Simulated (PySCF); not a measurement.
Isomers of CH9NSi2Te, mass 220.934 u with the commonest isotopes. Method used: PBE0-D3(BJ)/def2-SVP geometry optimisation, gas phase, def2 core potentials past Kr (PySCF). One conformer each, none proved a minimum here; rigid rotors.

**Question.** Order these by rotational constant B, smallest first.
A. `[CH3:1][NH:2][SiH2:3][Te:4][SiH3:5]` with C1–N2–Si3–Te4 -63°, N2–Si3–Te4–Si5 -39°
B. `[CH3:1][Si@H:2]([NH2:3])[Te:4][SiH3:5]` with C1–Si2–N3–H 39° and -175°, C1–Si2–Te4–Si5 -99°
C. `[CH3:1][Si@H:2]([TeH:3])[SiH2:4][NH2:5]` with C1–Si2–Te3–H -67°, C1–Si2–Si4–N5 173°, Si2–Si4–N5–H -42° and 179°

**Answer.** C (903.3 MHz), B (1007 MHz), A (1124 MHz).

**Question.** Order these by radius of gyration √(Σ m r²/M), smallest first.
A. `[CH3:1][Si@H:2]([TeH:3])[SiH2:4][NH2:5]` with C1–Si2–Te3–H -67°, C1–Si2–Si4–N5 173°, Si2–Si4–N5–H -42° and 179°
B. `[CH3:1][Si@H:2]([NH2:3])[Te:4][SiH3:5]` with C1–Si2–N3–H 39° and -175°, C1–Si2–Te4–Si5 -99°
C. `[CH3:1][NH:2][SiH2:3][Te:4][SiH3:5]` with C1–N2–Si3–Te4 -63°, N2–Si3–Te4–Si5 -39°

**Answer.** C (1.703 Å), B (1.730 Å), A (1.885 Å).

**Question.** Order these by out-of-plane moment Σ m c² = (Ia + Ib − Ic)/2, smallest first.
A. `[CH3:1][NH:2][SiH2:3][Te:4][SiH3:5]` with C1–N2–Si3–Te4 -63°, N2–Si3–Te4–Si5 -39°
B. `[CH3:1][Si@H:2]([NH2:3])[Te:4][SiH3:5]` with C1–Si2–N3–H 39° and -175°, C1–Si2–Te4–Si5 -99°
C. `[CH3:1][Si@H:2]([TeH:3])[SiH2:4][NH2:5]` with C1–Si2–Te3–H -67°, C1–Si2–Si4–N5 173°, Si2–Si4–N5–H -42° and 179°

**Answer.** C (23.98 u·Å²), A (54.12 u·Å²), B (62.45 u·Å²).

```tsv
SMILES	point group	Ia (u·Å²)	Ib (u·Å²)	Ic (u·Å²)	κ	μa (D)	μb (D)	μc (D)
CN[SiH2][Te][SiH3]	C1	244.94	449.60	586.31	-0.56	2.33	0.58	0.10
C[Si@H](N)[Te][SiH3]	C1	222.07	501.66	598.82	-0.77	2.21	0.53	0.68
C[Si@H]([TeH])[SiH2]N	C1	249.15	559.46	760.66	-0.65	0.65	0.04	0.58
```

Time and hardware: 3 timed runs behind this (PBE0-D3(BJ)/def2-SVP geometry optimisation; inputs of 14 atoms) took 87 s to 2.8 min of wall time each, on one thread of AMD EPYC 7R13 or Arm Neoverse V1. The hosts were shared, so the times are rough.
